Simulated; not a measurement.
Born–Oppenheimer molecular dynamics of BF3 + H2S (7 atoms, charge 0, multiplicity 1). It goes on from the last frame of an earlier run, with new velocities.

Computed with RKS PBE-D4/def2-SVP.

```json
{
 "ensemble": "NVT, Langevin thermostat",
 "time step": "0.5 fs",
 "steps asked": "100",
 "set temperature": "300 K",
 "friction": "0.005 /fs",
 "temperature schedule": "25 steps to 300 K, then 75 steps to 10 K",
 "seed": "29124"
}
```

First frame:

```xyz
7
Properties=species:S:1:pos:R:3
S 0.714 0.572 -1.696
H 0.378 -0.733 -1.544
H -0.572 0.961 -1.867
F 1.023 -0.668 1.415
B -0.134 -0.041 1.382
F -0.220 1.217 1.825
F -1.256 -0.761 1.126
```

Problem. What does the run give?

Solution. The run went to its last step.

| Quantity | Value |
| --- | --- |
| steps done | 100 |
| time covered | 50 fs |
| mean temperature over the second half | 244 K |
| spread of the potential energy over the second half | 3.6 meV per atom |
| mean potential energy of the second half above the start | -2.7 meV per atom |

The schedule's set-point averaged 107 K over the second half and the system 244 K, so it lags behind the ramp. A run of 0.05 ps of so small a system gives no equilibrium averages.

Problem. What happens to the structure?

Solution. The same pairs are bonded in the first frame and the last. Pairs count as bonded within 1.25 times the sum of covalent radii (0.12 Å more for H–H). This is one draw of velocities; another would differ in detail.

Problem. How do temperature and energy run in time?

Solution. 
| time (fs) | T (K) | potential energy less start (eV) |
| --- | --- | --- |
| 0 | 257 | 0.000 |
| 2.5 | 254 | 0.009 |
| 5 | 252 | 0.014 |
| 7.5 | 263 | -0.010 |
| 10 | 250 | -0.025 |
| 12.5 | 261 | -0.020 |
| 15 | 261 | -0.012 |
| 17.5 | 249 | -0.004 |
| 20 | 249 | -0.013 |
| 22.5 | 263 | -0.023 |
| 25 | 237 | -0.016 |
| 27.5 | 246 | -0.027 |
| 30 | 273 | -0.035 |
| 32.5 | 298 | -0.050 |
| 35 | 309 | -0.047 |
| 37.5 | 255 | -0.026 |
| 40 | 256 | -0.030 |
| 42.5 | 228 | -0.014 |
| 45 | 207 | 0.002 |
| 47.5 | 176 | 0.021 |
| 50 | 155 | 0.038 |

Time of the run: 2.3 min on 1 thread of AMD EPYC 7B13 (Zen 3), with other jobs on the host, peak memory 0.14 GiB.
